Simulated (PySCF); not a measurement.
Two species compared at the same levels of theory.

First species: C₆H₁₀FN₃.
InChI=1S/C6H10FN3/c1-5(2)3-10-4-6(7)8-9-10/h4-5H,3H2,1-2H3

Second species: C4H12N2SSi.
Structure used (GFN2-xTB), in Å, numbered top down from 1:
```
atom  x, y, z in Å
N1    -1.930   -0.228   -0.905
C2    -1.263   -0.171    0.159
C3    -1.977    0.311    1.406
N4    -3.387    0.586    1.241
C5     0.196   -0.522    0.359
C6     0.920   -0.883   -0.926
S7     2.695   -1.220   -0.627
Si8    3.524    0.748   -0.783
H9    -1.435   -0.552   -1.731
H10   -1.488    1.230    1.751
H11   -1.856   -0.439    2.194
H12   -3.860   -0.261    0.943
H13   -3.508    1.254    0.486
H14    0.259   -1.362    1.056
H15    0.690    0.328    0.838
H16    0.848   -0.082   -1.663
H17    0.521   -1.804   -1.353
H18    2.919    1.604    0.236
H19    3.188    1.250   -2.112
H20    4.941    0.533   -0.570
```

Levels: PBE0/pcSseg-1 for HOMO energy, LUMO energy and HOMO–LUMO gap. Geometries: GFN2-xTB. Each species is one conformer at its optimised geometry, gas phase, non-relativistic unless stated; the electronic structure was computed with PySCF and density fitting.

The conformers computed, where there is a choice (atom-mapped SMILES and torsion angles):
- `[CH3:1][CH:2]([CH3:3])[CH2:4][n:5]1[cH:6][c:7]([F:8])[n:9][n:10]1`: C1–C2–C4–N5 174°, C2–C4–N5–C6 96°

The conformers of `[H]/N=C(/CN)CCS[SiH3]` aren't listed.

```
     property  column X  column Y
  HOMO energy  -6.72 eV  -7.43 eV
  LUMO energy  -0.07 eV  -0.30 eV
HOMO–LUMO gap   6.65 eV   7.13 eV
```

**Question.** Which column belongs to which species?

**Answer.** Column X is the second species and column Y the first. The first has 20 atoms and 76 electrons, the second 20 and 80.

**Question.** How does each property change from the first species to the second?

**Answer.** HOMO energy +0.71 eV; LUMO energy +0.23 eV; HOMO–LUMO gap -0.48 eV.

Timing: of two timed runs behind this (PBE0/pcSseg-1 NMR shielding; inputs of 20 atoms), the shorter took 39 s of wall time and the longer 50 s, on one thread of Intel Xeon Platinum 8488C (where recorded). Some hosts were shared, so the times are rough.
